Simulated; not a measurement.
C$_{2}$H$_{7}$BFNSi (`CB/N=C(/F)[SiH3]`). Charge 0, multiplicity 1.

```xyz
13

C    -0.5412   -1.9329   -1.4571
B    -1.1670   -0.9099   -0.4473
N    -0.4001   -0.2037    0.4457
C     0.2868    0.4636    1.2122
F     0.5599   -0.0112    2.4613
Si    1.0691    2.1616    0.8976
H    -0.9843   -2.9222   -1.3008
H    -0.8028   -1.6498   -2.4823
H     0.5436   -2.0236   -1.3853
H    -2.3486   -0.6996   -0.4157
H     2.5387    2.0400    1.0545
H     0.7100    2.5686   -0.4791
H     0.5359    3.1192    1.8964
```

(1) List the harmonic frequencies (cm⁻¹, unscaled) at PBE0-D4/def2-TZVP. (An estimate is asked.)

(2) Is this a minimum?

(3) Give the ideal-gas thermochemistry at 298.15 K and 1 bar (rigid rotor, harmonic oscillator; point group C1, symmetry number 1).

Results:

(1) The program gave: 49, 78, 111, 124, 176, 219, 366, 437, 484, 610, 652, 693, 708, 811, 900, 935, 937, 942, 1013, 1048, 1082, 1294, 1332, 1456, 1459, 1958, 2244, 2253, 2270, 2585, 3040, 3101, 3139.

(2) Yes, all 33 modes are real.

(3) Zero-point energy 230.3 kJ/mol; H(298) − E = 255.8 kJ/mol; entropy 386.6 J/(mol·K), of which translation 166.7, rotation 117.5, vibration 102.5; G(298) − E = 140.5 kJ/mol. Modes under 100 cm⁻¹ are hindered rotations or soft bends, so the harmonic entropy is rough.

Wall-clock times of runs on this molecule (13 atoms): PBE0-D4/def2-TZVP relaxation, 80 s; PBE0-D4/def2-TZVP vibrational analysis, 3.5 min. They ran on 4 threads of Arm Neoverse V2. The hosts were shared with other jobs. The program was a development build.
